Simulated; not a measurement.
A structure relaxed at PBE-D4/def2-SVP, charge 0, singlet:

Cartesian coordinates in Å:
```
W 0.5247 -0.2807 -1.4529
C -0.5271 -0.2311 0.8144
N -0.4373 0.7138 1.8073
C 0.7415 0.7442 2.6603
C -1.2108 1.9413 1.6856
C 0.4268 -1.3135 0.7183
C 0.2963 -2.3117 -0.2939
C -0.7744 -2.2834 -1.2358
C -1.6444 -1.1562 -1.2162
C -1.5386 -0.1448 -0.2112
H 0.8966 -0.2321 3.1607
H 1.6658 1.0075 2.0970
H 0.5909 1.4991 3.4529
H -1.0309 2.5692 2.5765
H -2.2981 1.7282 1.6433
H -0.9276 2.5275 0.7816
H 1.2599 -1.3876 1.4242
H 1.0295 -3.1301 -0.3235
H -0.8755 -3.0635 -2.0011
H -2.4379 -1.0651 -1.9715
H -2.2463 0.6897 -0.2303
C 1.3768 1.4242 -0.9215
O 1.8207 2.4205 -0.4829
C 0.0802 0.5046 -3.2190
O -0.2323 0.9446 -4.2596
C 2.2352 -0.8607 -2.2680
O 3.2362 -1.2539 -2.7350
```

(1) Give its formula, name or SMILES.

(2) Summarise the bond lengths by kind (pairs closer than 1.2 times the sum of covalent radii, bridged metal pairs left out).

## Answers

(1) W(C6H5NMe2)(CO)3 (C₁₁H₁₁NO₃W).

(2) 9 × C–W 1.98 to 2.50 Å; 6 × C–C 1.42 to 1.45 Å; 3 × C–O 1.17 to 1.18 Å; 3 × C–N 1.37 to 1.46 Å; 11 × C–H 1.09 to 1.11 Å. The metal has 9 neighbours: C 2.50 Å, C 2.41 Å, C 2.35 Å, C 2.40 Å, C 2.35 Å, C 2.41 Å, C 1.98 Å, C 1.98 Å, C 1.98 Å.

In the def2 sets W takes a core potential; there is no spin–orbit coupling. The relaxation made no stability test and no search for a lower SCF solution.

The PBE-D4/def2-SVP relaxation behind this (27 atoms in its input) needed 23 s on one NVIDIA H100 GPU, with 2 threads of AMD EPYC 7R13. Command: `dft run in.yaml --threads 2 --pin off --events-out ev --progress --plain --max-ram 22528MiB --backend cuda --devices 0, --max-vram 18GiB`. The host and GPU were shared, so the time is rough. The program was a development build.
